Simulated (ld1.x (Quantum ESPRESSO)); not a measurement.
**PBEsol PAW dataset for copper (Cu), scalar-relativistic all-electron reference.**

- Element: Cu (Z = 29)
- Generator: ld1.x (Quantum ESPRESSO) 7.5
- Type: PAW
- Functional: PBEsol
- Relativity: scalar-relativistic
- Frozen core: [Ne]
- Valence charge: 19
- Reference configuration: 3s2 3p6 3d10 4s1 4p0
- Partial waves: 3s (bound): rcut 1.10, rcutus 1.35 bohr; 4s (bound): rcut 1.10, rcutus 1.35 bohr; 3p (bound): rcut 1.30, rcutus 1.55 bohr; 4p (bound, empty): rcut 1.30, rcutus 1.55 bohr; 3d (bound): rcut 1.40, rcutus 1.65 bohr; 3d channel at 1 Ry: rcut 1.40, rcutus 1.65 bohr
- Local potential: all-electron potential smoothed inside 1.15 bohr (lloc = -1)
- Core correction: Bessel-smoothed model core inside 0.90 bohr
- Augmentation charge: PSQ, inside the norm-conserving radii

All-electron outer shells of the reference configuration (PBEsol, scalar-relativistic, ld1.x):

| shell | level (eV) | outermost node (bohr) | outermost maximum (bohr) |
| --- | --- | --- | --- |
| 2s | -1061.45 | 0.07 | 0.20 |
| 2p | -916.42 | – | 0.16 |
| 3s | -114.40 | 0.29 | 0.61 |
| 3p | -72.00 | 0.26 | 0.62 |
| 3d | -5.06 | – | 0.60 |
| 4s | -4.61 | 0.89 | 2.27 |
| 4p | -0.64 | 0.98 | 3.56 |

(1) Is the overlap operator S = 1 + Σ q|β⟩⟨β| positive definite (Bessel basis up to 400 Ry)?

Results:

(1) No: its lowest eigenvalue is -1.150, in the p channel, so the generalised eigenproblem breaks down once the basis is large enough.

Its largest configuration-test error is +0.3 meV (3s2 3p6 3d10 4s0 4p0). Test run stopped at test 4 of 7 (negative rho), 2 before it not solved. Not counted: 3s2 3p6 3d9 4s0 4p0 (solver errors, printed error -4200 eV); 3s2 3p6 3d8 4s0 4p0 (solver errors, printed error -3853 eV).

The ghost test of this file was not conclusive. Its overlap operator is not positive definite in a basis up to 400 Ry (lowest eigenvalue s -0.03, p -1.15), so the file is unfit for use: the generalised eigenproblem breaks down once the basis is large enough, and its test numbers describe a broken file.

Timing: the run behind this took 1.2 s on one thread (processor not recorded).
